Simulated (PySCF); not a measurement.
Isomers of C2H9NSi3, one GFN2-xTB conformer each. Single-point energies are computed at PBE0/pcSseg-1 (PySCF, gas phase, no added dispersion term), electronic only.

| SMILES | GFN2-xTB relative energy (kcal/mol) |
| --- | --- |
| N#CC[SiH]([SiH3])[SiH3] | 38.5 |
| C#C[SiH2]N([SiH3])[SiH3] | 0.0 |
| N#CC([SiH3])([SiH3])[SiH3] | 22.0 |

Conformers: `[N:1]#[C:2][CH2:3][SiH:4]([SiH3:5])[SiH3:6]` with C2–C3–Si4–Si5 -65°; `[CH:1]#[C:2][SiH2:3][N:4]([SiH3:5])[SiH3:6]` with C2–Si3–N4–Si5 68°.

**Question.** What does PBE0/pcSseg-1 give for the same structures?

**Answer.** 
| SMILES | PBE0/pcSseg-1 E (Eh) | PBE0/pcSseg-1 (kcal/mol) | GFN2-xTB (kcal/mol) | point group |
| --- | --- | --- | --- | --- |
| C#C[SiH2]N([SiH3])[SiH3] | -1004.25870 | 0.0 | 0.0 | C1 |
| N#CC[SiH]([SiH3])[SiH3] | -1004.25378 | 3.1 | 38.5 | Cs |
| N#CC([SiH3])([SiH3])[SiH3] | -1004.24808 | 6.7 | 22.0 | C3v |

Both levels put the same isomer lowest; measured from each level's own lowest isomer, the values differ by up to 35.4 kcal/mol (N#CC[SiH]([SiH3])[SiH3]: 38.5 against 3.1). As drawn, the lowest has a C≡C bond, which the highest lacks; the highest has a C≡N group, which the lowest lacks.

**Question.** Which frontier levels, dipoles and rotational constants go with these structures?

**Answer.** 
```csv
SMILES,"HOMO (eV, PBE0/pcSseg-1)",LUMO (eV),dipole (D),"A, B, C (MHz)"
C#C[SiH2]N([SiH3])[SiH3],-7.66,-0.52,0.41,"2345, 1233, 1017"
N#CC[SiH]([SiH3])[SiH3],-8.63,-0.92,3.74,"1517, 1508, 954.0"
N#CC([SiH3])([SiH3])[SiH3],-8.65,-0.48,3.80,"1558, 1558, 1490"
```

Cost: 3 timed runs behind this (PBE0/pcSseg-1 NMR shielding; inputs of 15 atoms) took 24 to 33 s of wall time each, on one thread of Arm Neoverse N1 or Arm Neoverse V2 (where recorded). Some hosts were shared, so the times are rough.
